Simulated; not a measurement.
Rn+, configuration [Xe] 4f14 5d10 6s1 6p6 (not the ground configuration). All-electron calculation, Dirac Kohn-Sham, PBE, spin-unpolarised, spherical densities, finite nucleus; Fermi nuclear charge, rms radius 5.6915 fm. Program: a radial shooting solver on a logarithmic mesh with Libxc functionals.

Unscreened Slater integrals over Kohn-Sham orbitals (eV). Large and small components are both included.

\begin{tabular}{lr}
integral & value \\ \hline
F0(6p3/2,6p3/2) & 10.209 \\
F2(6p3/2,6p3/2) & 5.5473 \\
F0(6p3/2,6p1/2) & 10.793 \\
G2(6p3/2,6p1/2) & 5.6343 \\
F0(6p3/2,6s1/2) & 11.407 \\
G1(6p3/2,6s1/2) & 6.7095 \\
F0(6p3/2,5d5/2) & 12.611 \\
F2(6p3/2,5d5/2) & 3.9123 \\
G1(6p3/2,5d5/2) & 1.2516 \\
G3(6p3/2,5d5/2) & 1.1402 \\
F0(6p1/2,6p1/2) & 11.533 \\
F0(6p1/2,6s1/2) & 12.337 \\
G1(6p1/2,6s1/2) & 8.3113 \\
F0(6p1/2,5d5/2) & 14.015 \\
G3(6p1/2,5d5/2) & 1.7666 \\
F0(6s1/2,6s1/2) & 13.388 \\
F0(6s1/2,5d5/2) & 15.807 \\
G2(6s1/2,5d5/2) & 3.0940 \\
F0(5d5/2,5d5/2) & 22.529 \\
F2(5d5/2,5d5/2) & 11.893 \\
F4(5d5/2,5d5/2) & 8.0248 \\
\end{tabular}

The calculation behind this took 0.16 s of wall time on one thread (processor not recorded).
